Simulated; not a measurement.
Geometry optimisation, RHF/STO-3G.

Input file:

```yaml
crystal:
  periodic: [false, false, false]
  atoms:
    - { symbol: Si, position_ang: [0.0, 0.0, 0.0] }
    - { symbol: Si, position_ang: [0.0, 0.0, 2.22] }
    - { symbol: H, position_ang: [-1.3148, -0.4067, 2.7074] }
    - { symbol: H, position_ang: [1.0096, -0.9353, 2.7074] }
    - { symbol: H, position_ang: [0.3052, 1.342, 2.7074] }
    - { symbol: O, position_ang: [1.5842, 0.0, -0.5594] }
    - { symbol: Si, position_ang: [2.4906, -1.3762, -0.8866] }
    - { symbol: H, position_ang: [1.6598, -2.3521, -1.5857] }
    - { symbol: H, position_ang: [3.6318, -1.0202, -1.7249] }
    - { symbol: H, position_ang: [2.9691, -1.9538, 0.366] }
    - { symbol: O, position_ang: [-0.7913, 1.3709, -0.5594] }
    - { symbol: Si, position_ang: [-2.4002, 1.4263, -1.0396] }
    - { symbol: H, position_ang: [-3.2124, 0.6421, -0.1138] }
    - { symbol: H, position_ang: [-2.862, 2.8114, -1.0378] }
    - { symbol: H, position_ang: [-2.5267, 0.8736, -2.385] }
    - { symbol: H, position_ang: [-0.6877, -1.1914, -0.4862] }
basis:
  gaussian: { orbitals: STO-3G }
hamiltonian:
  xc: hf
relax:
  f_tol: 0.02
  max_steps: 40
```

Command:

```bash
$ dft run input.yaml --threads 1 --pin off --max-ram 2048MiB --backend cpu --events-out ev --progress --plain --runs-dir out
```

Question: Where does it end, and by what steps?

Answer: The run ended unconverged. The force dipped under the threshold on the way, but the program's further checks kept it going. Limits of this set-up: minimal basis. After 39 steps the energy has fallen by 0.440 eV; H13 moved furthest, 2.45 Å.

```csv
step,energy less start (eV),largest force component (eV/Å),accepted
0,0.0000,1.460,yes
2,-0.2928,0.221,yes
4,-0.3300,0.136,yes
6,-0.3232,0.708,no
8,-0.3541,0.109,yes
10,-0.3618,0.430,no
12,-0.3816,0.069,yes
14,-0.3757,0.493,no
16,-0.3992,0.100,yes
18,-0.4025,0.093,yes
20,-0.4023,0.302,no
22,-0.4061,0.020,yes
24,-0.4086,0.195,yes
26,-0.4126,0.104,yes
28,-0.4175,0.102,yes
30,-0.4199,0.331,no
32,-0.4256,0.142,yes
34,-0.4296,0.128,yes
36,-0.4288,0.357,no
38,-0.4394,0.060,yes
39,-0.4401,0.186,yes
```

```xyz
16
Properties=species:S:1:pos:R:3
Si -0.466 -0.296 0.478
Si 0.354 -0.002 2.564
H -0.706 -0.003 3.513
H 1.246 -1.057 2.909
H 1.063 1.227 2.685
O 0.663 -0.165 -0.725
Si 1.860 -1.245 -1.094
H 1.314 -2.523 -1.412
H 2.583 -0.747 -2.213
H 2.752 -1.410 0.007
O -1.583 0.876 0.145
Si -1.940 1.414 -1.387
H -2.139 0.322 -2.296
H -3.151 2.164 -1.299
H -0.909 2.259 -1.912
H -1.086 -1.584 0.367
```

The run took 110 s on 1 thread of Intel(R) Xeon(R) Platinum 8259CL CPU @ 2.50GHz (Skylake/Cascade Lake) (shared host), peak memory 0.15 GiB.
